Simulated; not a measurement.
A geometry relaxed with PBE0-D3(BJ)/def2-TZVP, charge 0, multiplicity 3:

```xyz
7

C     -0.8085     0.5990    -0.1809
C     -0.3178    -0.6046     0.1647
Si     1.4205    -1.1077    -0.0060
Cl     2.7293     0.2660    -0.7846
H     -1.8609     0.8283    -0.0496
H     -0.1837     1.3801    -0.5987
H     -0.9788    -1.3612     0.5812
```

Q: Write the SMILES and the bond lengths and angles.

A: `C=C[Si]Cl`
Bond lengths (Å): C1–C2 1.345, C1–H5 1.085, C1–H6 1.084, C2–Si3 1.818, C2–H7 1.088, Si3–Cl4 2.051. Bond angles (°): C2–C1–H5 120.8, C2–C1–H6 122.2, H5–C1–H6 117.0, C1–C2–Si3 124.9, C1–C2–H7 120.0, Si3–C2–H7 115.1, C2–Si3–Cl4 117.4.
